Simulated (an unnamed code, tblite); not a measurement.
Forces on RhCl porphine (C₂₀H₁₂ClN₄Rh) at its r2SCAN-D4/def2-SVP geometry. The state is a singlet with charge 0.

In the def2 sets Rh takes a core potential; there is no spin–orbit coupling. The xTB rows come from tblite. B3LYP takes the VWN-RPA correlation. Single mean-field runs in def2-TZVP are fitted with def2-universal-jkfit. The restricted singlet is unstable towards broken spin symmetry in Hartree–Fock (as tested in another run); at B3LYP-D4/def2-TZVP, PBE0-D4/def2-TZVP this wasn't settled.

GFN2-xTB (tblite), largest force 0.73 eV/Å:

```xyz
38
positions Å, forces eV/Å
C     4.042   -0.789    1.196    0.115    0.002   -0.272
C     4.233   -0.671   -0.152    0.035   -0.048    0.291
C     2.937   -0.427   -0.738   -0.205    0.006    0.161
C     2.705   -0.231   -2.095    0.134   -0.046   -0.112
C     1.467    0.003   -2.684   -0.208    0.011    0.154
C     1.252    0.201   -4.096   -0.271    0.043   -0.115
C    -0.086    0.418   -4.267    0.291   -0.048   -0.043
C    -0.691    0.353   -2.959    0.158   -0.051    0.199
C    -2.044    0.539   -2.701   -0.110   -0.007   -0.143
C    -2.650    0.477   -1.450    0.149   -0.049    0.205
C    -4.059    0.670   -1.209   -0.120   -0.023    0.273
C    -4.250    0.550    0.138   -0.040    0.027   -0.293
C    -2.958    0.284    0.722    0.200   -0.016   -0.163
C    -2.723    0.114    2.082   -0.146   -0.028    0.102
C    -1.488   -0.145    2.668    0.209   -0.019   -0.154
C    -1.269   -0.320    4.083    0.268   -0.061    0.112
C     0.068   -0.535    4.254   -0.293    0.028    0.042
C     0.670   -0.493    2.943   -0.159    0.040   -0.203
C     2.027   -0.652    2.688    0.098   -0.068    0.136
C     2.629   -0.619    1.435   -0.150    0.041   -0.209
N     1.973   -0.421    0.243    0.455    0.078    0.070
N    -0.298   -0.276    1.991   -0.040    0.109    0.451
N    -2.003    0.223   -0.264   -0.410    0.217   -0.039
N     0.269    0.078   -2.013    0.082    0.186   -0.419
H     4.782   -0.978    1.973   -0.388    0.106   -0.413
H     5.163   -0.741   -0.715   -0.492    0.043    0.302
H     3.573   -0.261   -2.758   -0.303    0.020    0.233
H     2.037    0.173   -4.851   -0.418    0.021    0.398
H    -0.632    0.607   -5.191    0.294   -0.094    0.489
H    -2.689    0.754   -3.556    0.229   -0.067    0.303
H    -4.798    0.870   -1.985    0.391   -0.099    0.415
H    -5.179    0.631    0.703    0.492   -0.035   -0.301
H    -3.584    0.194    2.750    0.304   -0.019   -0.233
H    -2.054   -0.280    4.839    0.419   -0.016   -0.397
H     0.616   -0.710    5.180   -0.293    0.099   -0.488
H     2.680   -0.816    3.549   -0.228    0.067   -0.301
Rh    0.000   -0.002    0.000    0.055    0.359    0.042
Cl    0.331    2.228    0.244   -0.107   -0.713   -0.079
```

B3LYP-D4/def2-TZVP (unnamed code), largest force 0.54 eV/Å:

```
C 0.094 0.016 -0.227
C 0.026 -0.026 0.245
C -0.060 0.012 -0.147
C -0.034 -0.003 0.024
C 0.123 -0.038 0.093
C -0.226 0.049 -0.091
C 0.246 -0.028 -0.029
C -0.146 0.004 0.056
C 0.025 -0.013 0.033
C 0.092 -0.010 -0.128
C -0.094 -0.008 0.232
C -0.027 0.035 -0.244
C 0.053 -0.033 0.143
C 0.031 -0.007 -0.028
C -0.123 0.017 -0.094
C 0.227 -0.038 0.090
C -0.243 0.037 0.032
C 0.143 -0.026 -0.062
C -0.026 0.002 -0.032
C -0.095 -0.010 0.123
N 0.526 -0.075 0.067
N -0.074 -0.037 0.528
N -0.522 0.093 -0.065
N 0.074 0.056 -0.527
H -0.273 0.076 -0.302
H -0.350 0.030 0.223
H -0.307 0.011 0.235
H -0.305 0.017 0.280
H 0.218 -0.069 0.347
H 0.230 -0.076 0.305
H 0.275 -0.071 0.304
H 0.349 -0.024 -0.223
H 0.306 -0.028 -0.236
H 0.307 -0.013 -0.279
H -0.217 0.072 -0.346
H -0.231 0.058 -0.305
Rh 0.024 0.144 0.019
Cl -0.016 -0.097 -0.011
```

PBE0-D4/def2-TZVP (unnamed code), largest force 0.55 eV/Å:

```
C -0.061 0.050 -0.357
C -0.159 -0.011 0.331
C -0.172 0.003 0.080
C -0.123 -0.005 0.090
C -0.124 -0.008 0.141
C -0.358 0.048 0.066
C 0.328 -0.063 0.154
C 0.078 -0.043 0.164
C 0.089 -0.040 0.118
C 0.137 -0.045 0.118
C 0.059 -0.048 0.361
C 0.157 0.014 -0.331
C 0.164 -0.026 -0.084
C 0.117 -0.020 -0.095
C 0.123 -0.015 -0.143
C 0.358 -0.043 -0.067
C -0.327 0.066 -0.153
C -0.081 0.018 -0.171
C -0.093 0.013 -0.119
C -0.140 0.023 -0.124
N 0.513 -0.026 0.069
N -0.064 0.011 0.514
N -0.496 0.136 -0.058
N 0.078 0.100 -0.502
H -0.240 0.067 -0.265
H -0.308 0.027 0.196
H -0.269 0.010 0.206
H -0.268 0.015 0.246
H 0.192 -0.060 0.305
H 0.202 -0.067 0.267
H 0.242 -0.062 0.267
H 0.307 -0.021 -0.196
H 0.268 -0.024 -0.207
H 0.270 -0.011 -0.245
H -0.191 0.063 -0.305
H -0.202 0.051 -0.267
Rh 0.071 0.461 0.054
Cl -0.081 -0.538 -0.060
```

Wall-clock times with 38 atoms in the input: B3LYP-D4/def2-TZVP single point in the unnamed code, 14 s on one NVIDIA H100 GPU, with 2 threads; PBE0-D4/def2-TZVP single point in the unnamed code, 14 s on one NVIDIA H100 GPU, with 2 threads. They ran on 2 threads of AMD EPYC 7R13, plus one NVIDIA H100 GPU. The hosts and some GPUs were shared, so the times are rough. The unnamed code was a development build.
